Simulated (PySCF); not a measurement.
NO, charge -1, singlet, at the geometry optimised at the base level (a state made from the parent by changing its charge) (in this run its highest filled SCF level lies above zero, so its values depend strongly on the basis, on diffuse functions most of all); PBE0/def2-SVP, frequencies (PySCF).

Here is a job for PySCF.
```python
from pyscf import gto, scf, dft
from pyscf.hessian import thermo

mol = gto.Mole()
mol.atom = '''
    N    -0.000000   -0.000000   -0.667405
    O     0.000000    0.000000    0.583980
'''
mol.basis = 'def2-svp'
mol.charge = -1
mol.spin = 0
mol.verbose = 3
mol.build()

mf = dft.RKS(mol)
mf.xc = 'pbe0'
mf.kernel()
hess = mf.Hessian().kernel()
freq = thermo.harmonic_analysis(mf.mol, hess, exclude_rot=False)
print('frequencies / cm-1', freq['freq_wavenumber'].round(1))
th = thermo.thermo(mf, freq['freq_au'], 298.15, 101325)
thermo.dump_thermo(mf.mol, th)
```

What does PySCF print? Leave out banner, timings and long lists.


```
converged SCF energy = -129.566473253538
frequencies / cm-1 [   0.+14.2j    0.+13.4j 1583. +0.j ]
temperature 298.1500 [K]
pressure 101325.00 [Pa]
Rotational constants [GHz] inf 43.21211 43.21211
Symmetry number 1
Zero-point energy (ZPE) 0.00361 [Eh]   9468.350 [J/mol]
                           tot       elec      trans        rot        vib
Entropy [J/mol/K]       200.824      0.000    151.167     49.622      0.035
Cv [J/mol/K]             21.020      0.000     12.472      8.314      0.234
Cp [J/mol/K]             29.334      0.000     20.786      8.314      0.234
Internal energy [J/mol]                      3718.434   2478.956   9477.469
Internal energy [Eh]   -129.56050  -129.56647
Enthalpy [J/mol]                             6197.391   2478.956   9477.469
Enthalpy [Eh]          -129.55956
Gibbs free energy [J/mol]                  -38873.049 -12315.920   9467.156
Gibbs free energy [Eh] -129.58236
```
